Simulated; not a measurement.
CH5ClOSi2 can be A, `ClC[SiH]1O[SiH2]1`, or B, `Cl[SiH]1CO[SiH2]1`.

Computed with an electronic-structure code on PBE0-D4/def2-TZVP structures; ΔE is electronic, products minus reactants. CCSD(T)/CBS adds triple-zeta CCSD(T) − MP2 to the extrapolated MP2 energy (def2 sets, frozen cores). DFT in def2-TZVPP. B3LYP here is the variant with VWN-RPA as its local correlation; programs differ in this. Each species was taken in one conformer, which may not be the lowest.

Which isomer does CCSD(T)/CBS put lower? Give the gap. (Estimate.)

The program gave: B, by 14.7 kcal/mol.

Give E(B) − E(A) in kcal/mol with B3LYP-D4, PBE0-D4, CCSD(T)/def2-TZVPP, B2PLYP, ωB97M-V, HF/def2-TZVPP, PBE-D4. (Estimate.)

Computed: B3LYP-D4 -15.3, PBE0-D4 -16.4, CCSD(T)/def2-TZVPP -14.9, B2PLYP -14.6, ωB97M-V -15.5, HF/def2-TZVPP -18.3, PBE-D4 -14.8. None reverses the order clearly.

Largest T1 diagnostic: 0.013.

In def2-TZVPP, CCSD(T) changes the Hartree–Fock value by +3.3 kcal/mol (the triples alone add +0.6 kcal/mol) and MP2 changes it by +3.8 kcal/mol. From PBE to PBE0 (25 % exact exchange), in def2-TZVPP and without D4, E(B) − E(A) moves by −1.6 kcal/mol.

Wall times of runs on species here (10 atoms): PBE-D4/def2-TZVPP single point (2 runs), 2.8 to 3.5 s each; B3LYP-D4/def2-TZVPP single point (2 runs), 6 s each; wB97M-V/def2-TZVPP single point (2 runs), 14 s each; CCSD(T)/def2-TZVPP single point (2 runs), 2.6 min each. They ran on 4 threads of Arm Neoverse V1. The hosts were shared, and the program was a development build.
